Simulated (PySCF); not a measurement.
## Spinor energies of Rn⁷³⁺ (radon, charge +73)

Start: [Ne] 3s2 3p1; 3p3/2 filled at m_j = +3/2. Calculated with PySCF 2.14 in an even-tempered Gaussian basis (17 s from 28 bohr⁻², ratio 2.4; 14 p from 36 bohr⁻², ratio 2.4; 4 d from 120 bohr⁻², ratio 2.6; 4 f from 180 bohr⁻², ratio 2.6): generalised Hartree-Fock with the X2C-1e Hamiltonian and a Gaussian nucleus; one run each with spin-orbit coupling (SO) screened by Boettger's factors, then bare. This is a chosen level, not necessarily the ground level.

```json
{"spinor shell": "1s1/2", "electrons": "2", "ε, screened SO (eV)": "-105773.6", "ε, bare SO (eV)": "-105771.7", "weight of nominal j (bare SO)": "1.000", "rms radius, bare SO (bohr)": "0.0169"}
{"spinor shell": "2s1/2", "electrons": "2", "ε, screened SO (eV)": "-24648.9", "ε, bare SO (eV)": "-24648.5", "weight of nominal j (bare SO)": "1.000", "rms radius, bare SO (bohr)": "0.0673"}
{"spinor shell": "2p1/2", "electrons": "2", "ε, screened SO (eV)": "-24005.1", "ε, bare SO (eV)": "-24068.0", "weight of nominal j (bare SO)": "1.000", "rms radius, bare SO (bohr)": "0.0565"}
{"spinor shell": "2p3/2", "electrons": "4", "ε, screened SO (eV)": "-21183.4", "ε, bare SO (eV)": "-21166.6", "weight of nominal j (bare SO)": "1.000", "rms radius, bare SO (bohr)": "0.0650"}
{"spinor shell": "3s1/2", "electrons": "2", "ε, screened SO (eV)": "-9991.8", "ε, bare SO (eV)": "-9991.7", "weight of nominal j (bare SO)": "1.000", "rms radius, bare SO (bohr)": "0.162"}
{"spinor shell": "3p3/2", "electrons": "1", "ε, screened SO (eV)": "-9031.7", "ε, bare SO (eV)": "-9027.1", "weight of nominal j (bare SO)": "1.000", "rms radius, bare SO (bohr)": "0.166"}
```

| quantity | screened SO | bare SO |
| --- | --- | --- |
| E (hartree) | -16611.35451 | -16613.40111 |
| M_J | 3/2 | 3/2 |
| ⟨J²⟩ | 3.750 | 3.750 |
| ⟨L²⟩ | 2.063 | 2.066 |
| ⟨S²⟩ | 0.813 | 0.816 |

Each row is a mean over spinors that exchange with the open shell spreads, by up to 34.456 eV (3s1/2).

Breit and QED terms are absent; they matter most for the inner s and p1/2 levels.

Densities and radii are taken from the X2C orbitals without a picture-change correction, which distorts them close to the nucleus.
